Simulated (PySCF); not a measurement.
Isomers of C4H14AlNSi2. Computed with PySCF, PBE0-D3(BJ)/def2-SVP geometry optimisation, gas phase. Energies are electronic, without zero-point or thermal terms, for one conformer each. No frequencies were run at this level. Point groups hold within 0.08 Å.

Task: Order them by energy at this level, lowest first, and give relative energies in kcal/mol.
A. `[SiH3:1][N:2]([SiH3:3])[C@@H:4]1[CH2:5][CH2:6][CH2:7][AlH:8]1` with Si1–N2–C4–C5 -90°, N2–C4–C5–C6 -154°, C4–C5–C6–C7 54°, C5–C6–C7–Al8 -42°, C6–C7–Al8–C4 18°
B. `[SiH3:1][N:2]([SiH3:3])[Al:4]1[CH2:5][CH2:6][CH2:7][CH2:8]1` with N2–Al4–C5–C6 168°, Al4–C5–C6–C7 36°, C5–C6–C7–C8 -53°, C6–C7–C8–Al4 36°
C. `[SiH3:1][N:2]([SiH3:3])[C@@H:4]1[CH2:5][CH2:6][AlH:7][CH2:8]1` with Si1–N2–C4–C5 45°, N2–C4–C5–C6 180°, C4–C5–C6–Al7 36°, C5–C6–Al7–C8 -12°, C6–Al7–C8–C4 -14°

Result: B (0.0), C (37.9), A (39.6).

Neighbours under 2.5 kcal/mol apart ([SiH3]N([SiH3])[C@@H]1C[CH2][AlH][CH2]1 and [SiH3]N([SiH3])[C@@H]1CC[CH2][AlH]1) can change places with a better method, another conformer or zero-point energy.

```tsv
SMILES	E (Eh)	E rel (kcal/mol)	dipole (D)	point group	A, B, C (MHz)
[SiH3][N]([SiH3])[Al]1[CH2]CC[CH2]1	-1036.07487	0.0	0.52	C2	1990, 696.9, 533.2
[SiH3]N([SiH3])[C@@H]1C[CH2][AlH][CH2]1	-1036.01455	37.9	1.28	C1	1929, 706.3, 621.0
[SiH3]N([SiH3])[C@@H]1CC[CH2][AlH]1	-1036.01174	39.6	0.74	C1	1905, 801.2, 674.1
```

Task: How do the relative energies change in single points at PBE0/pcSseg-1 (no added dispersion term) on the same geometries?

Result: 
| SMILES | PBE0-D3(BJ)/def2-SVP (kcal/mol) | PBE0/pcSseg-1 (kcal/mol) | shift |
| --- | --- | --- | --- |
| [SiH3][N]([SiH3])[Al]1[CH2]CC[CH2]1 | 0.0 | 0.0 | 0.0 |
| [SiH3]N([SiH3])[C@@H]1C[CH2][AlH][CH2]1 | 37.9 | 39.8 | +1.9 |
| [SiH3]N([SiH3])[C@@H]1CC[CH2][AlH]1 | 39.6 | 41.9 | +2.3 |

Each column counts from its own lowest isomer. The order is unchanged; the largest shift is 2.3 kcal/mol.

Wall time of the runs with 22 atoms in the input: PBE0/pcSseg-1 NMR shielding (3 runs), 46 s to 2 min each; PBE0-D3(BJ)/def2-SVP geometry optimisation (3 runs), 4 to 6.4 min each. They ran on one thread of Arm Neoverse N1 or Arm Neoverse V1. This isn't a like-for-like benchmark. The hosts were shared with other jobs.
